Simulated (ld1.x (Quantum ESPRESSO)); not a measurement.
# Debugging a pseudopotential input (gadolinium, ld1.x (Quantum ESPRESSO) 7.5)

Command:

```bash
ld1.x < Gd.in > Gd.out
```

Input:

```
&input
   title='Gd', zed=64., rel=1, dft='WC', iswitch=3,
   config='[Xe] 4f7 5d1.5 6s1.5 6p0',
   nld=4, rlderiv=2.05, eminld=-6.0, emaxld=5.0, deld=0.02
 /
 &inputp
   pseudotype=1, tm=.true., lloc=1,
   nlcc=.true., rcore=0.70,
   file_pseudopw='Gd.pp', file_wfcaegen='ae.wfc', file_wfcncgen='nc.wfc'
 /
4
5S  1  0   2.00   0.00  1.30  1.30  0.0
5P  2  1   6.00   0.00  1.40  1.40  0.0
5D  3  2   1.50   0.00  1.90  1.90  0.0
4F  4  3   7.00   0.00  0.75  0.75  0.0
 &test
   configts(1)='4f7 5s2 5p6 5d1.5 6s1.5 6p0'
 /
```

This is an input that runs to its end, with one change: lloc set to 1 without reordering the list of waves. The unchanged file is no sound one. A Bessel basis up to 400 Ry misses an occupied level by 0.03 Ry, so cutoffs and ghosts were not judged. ld1.x takes every shell without a wave as core, so the model core holds the 6s electrons as well and exchange and correlation see them twice. This cancels in the reference configuration, but the file is broken for other ones, and its errors say nothing about a proper core correction.

Task: How does the run end?

Result: The program refuses the input: "ld1_setup: mismatch between lloc and l of the wavefunction chosen for local potential".

```
Program LD1 v.7.5

 %%%%%%%%%%%%%%%%%%%%%%%%%%%%%%%%%%%%%%%%%%%%%%%%%%%%%%%%%%%%%%%%%%%%%%%%%%%%%%
     Error in routine ld1_setup (4):
     mismatch between lloc and l of the wavefunction chosen for local potential
 %%%%%%%%%%%%%%%%%%%%%%%%%%%%%%%%%%%%%%%%%%%%%%%%%%%%%%%%%%%%%%%%%%%%%%%%%%%%%%

     stopping ...
```
